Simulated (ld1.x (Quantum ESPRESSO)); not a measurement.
**germanium (Ge) ultrasoft: all-electron and pseudo phase curves**

| Quantity | Value |
| --- | --- |
| Element | germanium (Ge) |
| Generator | ld1.x (Quantum ESPRESSO) 7.5 |
| Type | ultrasoft |
| Functional | PBE |
| Relativity | scalar-relativistic |
| Frozen core | [Ar] 3d10 |
| Valence charge | 4 |
| Reference configuration | 4s2 4p1.75 (charge +0.25) |
| Partial waves | 4s (bound): rcut 1.85, rcutus 2.15 bohr; 4s channel at 3.3 Ry: rcut 1.85, rcutus 2.15 bohr; 4p (bound): rcut 1.85, rcutus 2.20 bohr; 4p channel at 0.85 Ry: rcut 1.85, rcutus 2.20 bohr; 4d channel at 0.15 Ry: rcut 2.00, rcutus 2.55 bohr; 4d channel at 1.45 Ry: rcut 2.00, rcutus 2.55 bohr |
| Local potential | all-electron potential smoothed inside 1.90 bohr (lloc = -1) |
| Core correction | a·sin(br)/r model core, default radius (core density twice the valence density) |
| Augmentation charge | PSQ, radius 1.95 bohr |

The phase is arctan(r·u′/u) with u = r·R(r), unwrapped; energies in Ry, scanned from -3 to 5 Ry. A pole is an energy at which the radial function vanishes at the test radius. The pseudo phase is shifted by a multiple of π to meet the all-electron one at the reference energy, and phase errors are pseudo minus all-electron; the curves can meet again beyond the range given. Levels narrower than the energy grid can be missing from the lists of poles.

| channel | radius (bohr) | reference energy (Ry) | poles, all-electron | poles, pseudo | unbroken range about the reference energy with phases within 0.05 rad | phase error 1 Ry above the reference energy (rad) |
| --- | --- | --- | --- | --- | --- | --- |
| s | 2.76 | -1.00 | -0.32 | -0.32 | the whole range | -0.000 |
| p | 2.76 | -0.41 | 0.73 | 0.73 | below 3.4 | +0.000 |
| d | 2.76 | 0.15 | -2.29, 2.59 | 2.56 | -2.2 to 3.5 | -0.000 |

Phases in the s channel:

```tsv
E (Ry)	all-electron	pseudo
-3.00	1.301	1.301
-2.52	1.248	1.248
-2.04	1.145	1.144
-1.56	0.811	0.811
-1.08	-0.829	-0.829
-0.60	-1.463	-1.463
-0.12	-1.622	-1.623
0.36	-1.714	-1.714
0.84	-1.798	-1.799
1.32	-1.912	-1.913
1.80	-2.128	-2.129
2.28	-2.721	-2.724
2.76	-3.814	-3.814
3.24	-4.293	-4.293
3.72	-4.472	-4.472
4.20	-4.562	-4.563
4.68	-4.619	-4.620
```

Timing: the run behind this took 2.2 s of wall time on one thread (processor not recorded).
